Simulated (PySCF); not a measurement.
Dipole response of Po (polonium, neutral)

[Xe] 4f14 5d10 6s2 6p4, high-spin 3P determinant. Computed with PySCF 2.14 in aug-cc-pVQZ-PP with one added diffuse shell each of s, p, d, f, g type with ECP60MDF (8s8p6d4f3g, 117 functions), with a scalar-relativistic core potential. Coupled (time-dependent) response in atomic units; α is the mean over directions.

```
method  mean α (bohr³)         α xx, yy, zz  C₆ (like pair)  S(−4)
  PBE0           46.94  43.31, 54.20, 43.31           574.3  556.1
```

S(−4) is the Cauchy moment in α(ω) = α(0) + S(−4) ω² + …

Reference α: 44 ± 4 bohr³ (recommended; Schwerdtfeger and Nagle, table of static dipole polarizabilities (2023 update)). Published C₆: 424.0 (Gould and Bucko (2016)).

Spin-orbit coupling is absent.

α(iu) at PBE0:

```tsv
u (hartree)	α(iu) (bohr³)
0	46.94
0.0500	45.60
0.100	42.18
0.200	33.34
0.300	25.64
0.500	15.86
0.750	9.852
1.00	6.823
1.50	3.991
2.00	2.699
3.00	1.506
5.00	0.6649
```

The components differ because the open shell of this determinant is not spherical; for a pure term their mean is the scalar polarisability.

Energies and moments cover only the electrons outside the core potential. Spin-orbit coupling is strong in this species (close to jj coupling), so the high-spin LS determinant is a model state, not a physical level.
